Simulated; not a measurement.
`CCOc1ccccc1` → 8 C• + 10 H• + O•  (atomization)

Computed with an electronic-structure code on PBE0-D4/def2-TZVP structures; ΔE is electronic, products minus reactants. CCSD(T)/CBS adds triple-zeta CCSD(T) − MP2 to the extrapolated MP2 energy (def2 sets, frozen cores). This one scheme is used for every species, atoms too. For atomizations the MP2-based limit and the directly extrapolated one differ by several kJ/mol either way, and by 10 to 25 for some Ge, Se and Sn compounds, so smaller differences from it don't rank the levels. DFT in def2-TZVPP. B3LYP here is the variant with VWN-RPA as its local correlation; programs differ in this. Open shells (•) are unrestricted, without spin–orbit coupling. Spin–orbit coupling would lower the free atoms: a little for C, O. One conformer a species, not always the lowest.

`CCOc1ccccc1`:

```xyz
19

C     2.219    1.386    2.063
C     1.623    0.851    0.788
O     0.320    0.388    1.080
C    -0.410   -0.147    0.075
C    -1.685   -0.593    0.418
C    -2.503   -1.155   -0.541
C    -2.069   -1.282   -1.856
C    -0.803   -0.838   -2.192
C     0.034   -0.270   -1.238
H     2.270    0.603    2.822
H     1.616    2.207    2.456
H     3.229    1.755    1.878
H     2.229    0.028    0.389
H     1.576    1.635    0.020
H    -2.010   -0.487    1.446
H    -3.493   -1.498   -0.261
H    -2.713   -1.724   -2.607
H    -0.449   -0.930   -3.213
H     1.019    0.070   -1.527
```

(1) What is ΔE at CCSD(T)/CBS? (Best estimate.)

(2) What do these levels give: PBE0-D4, B3LYP, BHLYP, CAM-B3LYP, LC-ωPBE, HF/def2-QZVPP? (Estimate.)

Largest T1 diagnostic among the species: 0.011.

## Answers

(1) The program gave: +2048.6 kcal/mol.

(2) Computed: PBE0-D4 2083.1, B3LYP 2040.0, BHLYP 1981.8, CAM-B3LYP 2054.9, LC-ωPBE 2057.7, HF/def2-QZVPP 1516.9 kcal/mol.

From PBE to PBE0 (25 % exact exchange), in def2-TZVPP and without D4, ΔE moves by −38.1 kcal/mol: exact exchange takes away binding that semilocal exchange gives to molecules. Leaving LDA and LC-ωPBE aside and taking each functional with its dispersion term where it has one, the values, not all of them listed here, spread over 128.8 kcal/mol, from BHLYP-D4 to PBE-D4. LDA lies +262.6 kcal/mol from PBE without D4, its usual overbinding.

Wall-clock times of runs on species here (19 atoms): BHLYP-D4/def2-TZVPP single point, 2.2 s; PBE0-D4/def2-TZVPP single point, 2.2 s; LC-wPBE/def2-TZVPP single point, 2.7 s; MP2/def2-QZVPP single point, 7.5 s; PBE0-D4/def2-TZVP relaxation, 10 s; CCSD(T)/def2-TZVPP single point, 32 s. They ran on one NVIDIA H100 GPU, with 2 threads of AMD EPYC 7R13. The hosts and some GPUs were shared, so the times are rough. The program was a development build.
